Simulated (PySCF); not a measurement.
A mixed set of molecules.

All values: CAM-B3LYP/def2-SVPD (PySCF) at GFN2-xTB geometries, gas phase, one conformer each. Core orbitals are frozen in the response; Δα² is half the sum of the squared differences of the principal polarisabilities.

Question: Rank by HOMO energy, highest first.
A. `CN1[SiH2]N[SiH2]1`
B. `O=S(C)(NS(=O)(F)=O)=O`
C. `CO[SiH2]O[SiH2]C`
D. `C[C@@H]1S[C@H]1F`
E. `CC(O[SiH3])O[SiH3]`
F. `N#CC[SiH2][SiH2]N`

Answer: A (-7.82 eV), D (-8.41 eV), F (-8.96 eV), C (-9.47 eV), E (-9.66 eV), B (-11.19 eV).

Question: Rank by polarisability anisotropy Δα, lowest first.
A. `[CH3:1][O:2][SiH2:3][O:4][SiH2:5][CH3:6]` with C1–O2–Si3–O4 179°, O2–Si3–O4–Si5 3°, Si3–O4–Si5–C6 54°
B. `[N:1]#[C:2][CH2:3][SiH2:4][SiH2:5][NH2:6]` with C2–C3–Si4–Si5 -56°, C3–Si4–Si5–N6 3°, Si4–Si5–N6–H 49° and -172°
C. `[CH3:1][O:2][SiH2:3][SiH2:4][O:5][CH3:6]` with C1–O2–Si3–Si4 -56°, O2–Si3–Si4–O5 -174°, Si3–Si4–O5–C6 -178°
D. `CN1[SiH2]N[SiH2]1`

Answer: A (1.76 Å³), D (2.04 Å³), B (2.72 Å³), C (3.10 Å³).

Question: Rank by dipole moment, highest first.
A. `CN1[SiH2]N[SiH2]1`
B. `[CH3:1][O:2][SiH2:3][SiH2:4][O:5][CH3:6]` with C1–O2–Si3–Si4 -56°, O2–Si3–Si4–O5 -174°, Si3–Si4–O5–C6 -178°
C. `[N:1]#[C:2][CH2:3][SiH2:4][SiH2:5][NH2:6]` with C2–C3–Si4–Si5 -56°, C3–Si4–Si5–N6 3°, Si4–Si5–N6–H 49° and -172°
D. `C[C@@H]1S[C@H]1F`
E. `[CH3:1][SiH2:2][O:3][CH2:4][O:5][SiH3:6]` with C1–Si2–O3–C4 62°, Si2–O3–C4–O5 -68°, O3–C4–O5–Si6 -63°
F. `[CH3:1][O:2][SiH2:3][O:4][SiH2:5][CH3:6]` with C1–O2–Si3–O4 179°, O2–Si3–O4–Si5 3°, Si3–O4–Si5–C6 54°

Answer: C (2.83 D), D (2.41 D), B (1.78 D), F (1.58 D), E (0.44 D), A (0.20 D).

All values together:

```
               SMILES     formula  μ (D)  HOMO (eV)  LUMO (eV)  α (Å³)  Δα (Å³)  electrons  α per electron (Å³)
    CN1[SiH2]N[SiH2]1    CH8N2Si2   0.20      -7.82       0.40   10.98     2.04         56                0.196
CS(=O)(=O)NS(=O)(=O)F   CH4FNO4S2   3.98     -11.19       0.33   10.37     2.18         90                0.115
     CO[SiH2][SiH2]OC  C2H10O2Si2   1.78      -8.95       0.31   12.78     3.10         66                0.194
    N#CC[SiH2][SiH2]N   C2H8N2Si2   2.83      -8.96       0.15   13.13     2.72         62                0.212
     CO[SiH2]O[SiH2]C  C2H10O2Si2   1.58      -9.47       1.12   11.98     1.76         66                0.182
     C[C@@H]1S[C@H]1F      C3H5FS   2.41      -8.41       0.81    8.31     1.97         48                0.173
     C[SiH2]OCO[SiH3]  C2H10O2Si2   0.44      -9.76       1.04   12.16     1.95         66                0.184
   CC(O[SiH3])O[SiH3]  C2H10O2Si2   0.44      -9.66       0.97   12.21     1.86         66                0.185
```

Conformers: `[CH3:1][S:2](=[O:3])(=[O:4])[NH:5][S:6](=[O:7])(=[O:8])[F:9]` with C1–S2–N5–S6 -91°, S2–N5–S6–O7 -88°; `[CH3:1][O:2][SiH2:3][SiH2:4][O:5][CH3:6]` with C1–O2–Si3–Si4 -56°, O2–Si3–Si4–O5 -174°, Si3–Si4–O5–C6 -178°; `[N:1]#[C:2][CH2:3][SiH2:4][SiH2:5][NH2:6]` with C2–C3–Si4–Si5 -56°, C3–Si4–Si5–N6 3°, Si4–Si5–N6–H 49° and -172°; `[CH3:1][O:2][SiH2:3][O:4][SiH2:5][CH3:6]` with C1–O2–Si3–O4 179°, O2–Si3–O4–Si5 3°, Si3–O4–Si5–C6 54°; `[CH3:1][SiH2:2][O:3][CH2:4][O:5][SiH3:6]` with C1–Si2–O3–C4 62°, Si2–O3–C4–O5 -68°, O3–C4–O5–Si6 -63°; `[CH3:1][CH:2]([O:3][SiH3:4])[O:5][SiH3:6]` with C1–C2–O3–Si4 -62°, C1–C2–O5–Si6 -175°.

How closely does the mean polarisability follow the number of electrons in this set?

The correlation coefficient is 0.22; α per electron runs from 0.115 to 0.212 Å³.

Cost: 8 timed runs behind this (TDDFT CAM-B3LYP/def2-SVPD; inputs of 10 to 16 atoms) needed 15 s to 2.9 min of wall time each (median 51 s), on one thread of various Arm Neoverse and Intel Xeon processors (where recorded). Some hosts were shared with other jobs, which can slow a run.
